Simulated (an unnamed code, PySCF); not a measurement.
Species: MgO, charge 0, multiplicity 1. 
Coordinates optimised at B3LYP-D3(BJ)/def2-TZVP (unnamed code):
```
Mg
O 1 1.7394
```
Charge 0, spin multiplicity 1.

Wanted: vertical ionisation energy (to the doublet state of charge +1; each state is the SCF solution reached for its spin; for the singlet the Hartree-Fock reference is unstable and T1 is 0.049), in eV. Cores are frozen in MP2, double hybrids, RPA and coupled cluster. Open shells: UHF or UKS. Spin-orbit coupling is left out. No relativistic terms. CBS(X,Y): correlation extrapolated as X^-3; Hartree-Fock from the larger set.

| level | program | vertical ionisation energy (eV) |
|---|---|---|
| HF/def2-QZVPPD | unnamed code | 4.98 |
| SVWN5/def2-TZVPD | unnamed code | 8.53 |
| wB97X-V/def2-TZVPD | unnamed code | 7.39 |
| MP2/def2-SVPD | unnamed code | 8.23 |
| MP2/def2-TZVPPD | unnamed code | 8.29 |
| MP2/def2-QZVPPD | unnamed code | 8.33 |
| MP2/CBS(def2-TZVPPD,def2-QZVPPD) | unnamed code | 8.37 |
| RI-MP2/def2-TZVPPD | unnamed code | 8.29 |
| SCS-MP2/def2-TZVPPD | unnamed code | 8.11 |
| SCS-MP2/def2-QZVPPD | unnamed code | 8.15 |
| CCSD/CBS(def2-TZVPPD,def2-QZVPPD) | unnamed code | 7.42 |
| CCSD(T)/def2-SVPD | unnamed code | 7.84 |
| CCSD(T)/def2-TZVPPD | unnamed code | 7.85 |
| CCSD(T)/def2-QZVPPD | unnamed code | 7.86 |

For comparison, minus the highest occupied orbital energy (PySCF): 4.82 eV at TPSS/def2-TZVPD, 6.27 eV at PW6B95/def2-TZVPD, 5.33 eV at TPSSh/def2-TZVPD.
